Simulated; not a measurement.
`CC[N]([AlH2])[SiH3]` + `[SH][GeH]` → `C[CH2][Ge][SH]` + `[AlH2][NH][SiH3]` at 298.15 K and 1 bar (formal exchange of groups at a C–N bond).

Calculated with an electronic-structure code (gas phase, PBE0-D4/def2-TZVP geometries, no zero-point term in ΔE). CCSD(T)/CBS adds triple-zeta CCSD(T) − MP2 to the extrapolated MP2 energy (def2 sets, frozen cores). For Ge outer-core shells are correlated without core-valence functions, which leaves a few kJ/mol of doubt a bond. Scalar relativity is left out up to krypton. Each species was taken in one conformer, which may not be the lowest.

```
              species  CCSD(T)/CBS energy (Eh)  H − E (kJ/mol)  S (J/(mol·K))
`CC[N]([AlH2])[SiH3]`               -667.95241           317.9          377.6
          `[SH][GeH]`              -2475.08182            53.3          270.6
     `C[CH2][Ge][SH]`              -2553.61466           214.2          340.2
   `[AlH2][NH][SiH3]`               -589.44550           161.8          314.0
```

H − E and S are ideal-gas, rigid-rotor, harmonic terms from PBE0-D4/def2-TZVP, for one conformer and one mirror image of each species. 1 Eh = 2625.50 kJ/mol, R = 8.31446 J/(mol·K).

Question: By hand: ΔE, ΔH, ΔS and ΔG.

Answer: ΔE = (-2553.61466) + (-589.44550) − (-667.95241) − (-2475.08182) = -0.02593 Eh = -68.1 kJ/mol. Δ(H − E) = 214.2 + 161.8 − 317.9 − 53.3 = 4.8, so ΔH = -63.3 kJ/mol. ΔS = 340.2 + 314.0 − 377.6 − 270.6 = 6.0 J/(mol·K). ΔG = -63.3 − 298.15 × (6.0)/1000 = -65.1 kJ/mol.

Question: By hand: the equilibrium constant, and the temperature at which ΔG would vanish if ΔH and ΔS stayed fixed.

Answer: log₁₀ K = −ΔG/(RT ln 10) = 11.4. ΔH and −TΔS have one sign here, so there is no such temperature.

The number of gas molecules stays the same, so ΔS is small and ΔH decides. A doubt of 5 kJ/mol in ΔE shifts log₁₀ K by 0.9 here. Other conformers and mirror images would add mixing entropy, several J/(mol·K) or more a flexible species. Modes under 60 cm⁻¹, often nearly free rotors, make the harmonic entropy too high. These are equilibria of isolated gas molecules and say nothing of rates. Largest T1 diagnostic: 0.015 (customary marks: 0.02 for closed shells, 0.045 for open ones).

ΔS is within the doubt of such terms, so its sign, and with it that verdict, could turn.

Wall times of runs on species here (4 to 15 atoms): PBE0-D4/def2-TZVP relaxation (4 runs), 8.5 to 42 s each; PBE0-D4/def2-TZVP vibrational analysis (4 runs), 21 s to 5.6 min each. They ran on 2 to 4 threads of Arm Neoverse V1 or Intel Xeon 6975P-C (where recorded). Some hosts were shared, so the times are rough. The program was a development build.
